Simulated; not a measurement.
Ionisation of neutral thorium, [Rn] 6d2 7s2, to [Rn] 6d1 7s2 as the strength of local exchange is varied. All-electron calculation, Dirac Kohn-Sham, Slater X-alpha exchange (alpha = 2/3 is LDA exchange), no correlation, spin-unpolarised, spherical densities, point nucleus; open shells fill j = l - 1/2 first. Program: a radial shooting solver on a logarithmic mesh with Libxc functionals.

alpha  E(Th) (hartree)  exchange (hartree)  IE (eV)  -e of the level emptied (eV)  <r> of it (bohr)
0.651      -26503.3130           -425.9523    5.386                 2.312 (6d3/2)             3.176
0.667      -26513.7839           -436.5931    5.514                 2.418 (6d3/2)             3.154
0.855      -26637.1263           -562.2392    7.123                 3.776 (6d3/2)             2.931
0.866      -26644.3607           -569.6260    7.223                 3.862 (6d3/2)             2.920
0.879      -26652.9130           -578.3608    7.341                 3.965 (6d3/2)             2.907
0.91       -26673.3180           -599.2121    7.628                 4.213 (6d3/2)             2.876
1.031      -26753.1112           -680.8944    8.791                 5.234 (6d3/2)             2.765

NIST Atomic Spectra Database: 6.307 eV (measured). The Delta-SCF value meets it near alpha = 0.76. Spin polarisation and multiplet splitting are left out, so open shells lie too high by an amount that depends on their filling.

Beside tabulated values, note that spin-unpolarised runs miss the spin-polarisation part of the exchange energy of open shells.

Timing: 14 timed runs behind this took 0.25 to 0.27 s of wall time each (median 0.26 s), on one thread (processor not recorded).
